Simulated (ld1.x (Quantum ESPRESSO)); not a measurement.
# Logarithmic derivatives: Rb (Z = 37), ultrasoft

ld1.x (Quantum ESPRESSO) 7.5 input, shortened:

```
&input
   title='Rb', zed=37., rel=2, dft='PBE', iswitch=3,
   config='[Kr] 4d0 5s0.5 5p0', rel_dist='average'
 /
 &inputp
   pseudotype=3, tm=.true., lloc=-1, rcloc=2.65,
   nlcc=.true., new_core_ps=.true., rcore=2.10,
   which_augfun='PSQ', rmatch_augfun_nc=.true.
 /
6
4S  1  0   2.00   0.00  1.90  2.20  0.0
5S  2  0   0.50   0.00  1.90  2.20  0.0
4P  2  1   6.00   0.00  2.65  4.24  0.0
5P  3  1   0.00   0.00  2.65  4.24  0.0
4D  3  2   0.00   0.00  3.50  4.65  0.0
4D  3  2   0.00   0.40  3.50  4.65  0.0
 &test
   configts(1)='4s2 4p6 4d0 5s0.5 5p0'
 /
```

Open shells are filled in proportion to 2j + 1 (rel_dist='average').

The phase is arctan(r·u′/u) with u = r·R(r), unwrapped; energies in Ry, scanned from -5 to 5 Ry. A pole is an energy at which the radial function vanishes at the test radius. The pseudo phase is shifted by a multiple of π to meet the all-electron one at the reference energy, and phase errors are pseudo minus all-electron; the curves can meet again beyond the range given. Levels narrower than the energy grid can be missing from the lists of poles. n/a: not evaluated, since a narrow level or a reset projector energy made the automatic matching unsafe.

```tsv
channel	radius (bohr)	reference energy (Ry)	poles, all-electron	poles, pseudo	unbroken range about the reference energy with phases within 0.05 rad	phase error 1 Ry above the reference energy (rad)
s	5.05	-0.30	0.08, 2.22	0.08, 2.23	below 3.5	-0.002
p1/2	5.05	-0.17	0.49, 2.75	0.46, 2.37	n/a	n/a
d3/2	5.05	-0.12	0.07, 1.45, 3.87	-0.46, -0.01	-0.1 to -0.1	+1.818
d5/2	5.05	-0.12	0.08, 1.46, 3.88	-0.47, -0.01	-0.1 to -0.1	+1.786
```

The ghost test of this file was not conclusive. Its overlap operator is not positive definite in a basis up to 400 Ry (lowest eigenvalue s -0.34, p3/2 -23.64, d3/2 -1.73, d5/2 -1.69), so the file is unfit for use: the generalised eigenproblem breaks down once the basis is large enough, and its test numbers describe a broken file.

Phases in the s channel:

```json
{"E (Ry)": "-5.00", "all-electron": "1.479", "pseudo": "1.479"}
{"E (Ry)": "-4.74", "all-electron": "1.476", "pseudo": "1.476"}
{"E (Ry)": "-4.48", "all-electron": "1.473", "pseudo": "1.473"}
{"E (Ry)": "-4.22", "all-electron": "1.470", "pseudo": "1.470"}
{"E (Ry)": "-3.96", "all-electron": "1.466", "pseudo": "1.466"}
{"E (Ry)": "-3.70", "all-electron": "1.462", "pseudo": "1.462"}
{"E (Ry)": "-3.44", "all-electron": "1.457", "pseudo": "1.457"}
{"E (Ry)": "-3.18", "all-electron": "1.452", "pseudo": "1.452"}
{"E (Ry)": "-2.92", "all-electron": "1.446", "pseudo": "1.446"}
{"E (Ry)": "-2.66", "all-electron": "1.438", "pseudo": "1.438"}
{"E (Ry)": "-2.40", "all-electron": "1.431", "pseudo": "1.431"}
{"E (Ry)": "-2.14", "all-electron": "1.420", "pseudo": "1.420"}
{"E (Ry)": "-1.88", "all-electron": "1.407", "pseudo": "1.407"}
{"E (Ry)": "-1.62", "all-electron": "1.390", "pseudo": "1.390"}
{"E (Ry)": "-1.36", "all-electron": "1.365", "pseudo": "1.365"}
{"E (Ry)": "-1.10", "all-electron": "1.327", "pseudo": "1.327"}
{"E (Ry)": "-0.84", "all-electron": "1.255", "pseudo": "1.255"}
{"E (Ry)": "-0.58", "all-electron": "1.047", "pseudo": "1.047"}
{"E (Ry)": "-0.32", "all-electron": "-0.539", "pseudo": "-0.538"}
{"E (Ry)": "-0.06", "all-electron": "-1.462", "pseudo": "-1.462"}
{"E (Ry)": "0.20", "all-electron": "-1.631", "pseudo": "-1.632"}
{"E (Ry)": "0.46", "all-electron": "-1.748", "pseudo": "-1.748"}
{"E (Ry)": "0.72", "all-electron": "-1.940", "pseudo": "-1.942"}
{"E (Ry)": "0.98", "all-electron": "-2.828", "pseudo": "-2.840"}
{"E (Ry)": "1.24", "all-electron": "-4.275", "pseudo": "-4.278"}
{"E (Ry)": "1.50", "all-electron": "-4.535", "pseudo": "-4.535"}
{"E (Ry)": "1.76", "all-electron": "-4.628", "pseudo": "-4.628"}
{"E (Ry)": "2.02", "all-electron": "-4.681", "pseudo": "-4.681"}
{"E (Ry)": "2.28", "all-electron": "-4.720", "pseudo": "-4.720"}
{"E (Ry)": "2.54", "all-electron": "-4.756", "pseudo": "-4.755"}
{"E (Ry)": "2.80", "all-electron": "-4.795", "pseudo": "-4.793"}
{"E (Ry)": "3.06", "all-electron": "-4.851", "pseudo": "-4.845"}
{"E (Ry)": "3.32", "all-electron": "-4.960", "pseudo": "-4.942"}
{"E (Ry)": "3.58", "all-electron": "-5.374", "pseudo": "-5.257"}
{"E (Ry)": "3.84", "all-electron": "-7.207", "pseudo": "-6.993"}
{"E (Ry)": "4.10", "all-electron": "-7.621", "pseudo": "-7.580"}
{"E (Ry)": "4.36", "all-electron": "-7.726", "pseudo": "-7.708"}
{"E (Ry)": "4.62", "all-electron": "-7.777", "pseudo": "-7.764"}
{"E (Ry)": "4.88", "all-electron": "-7.808", "pseudo": "-7.798"}
```

Run time: the run behind this took 4.1 s (wall time) on one thread (processor not recorded).
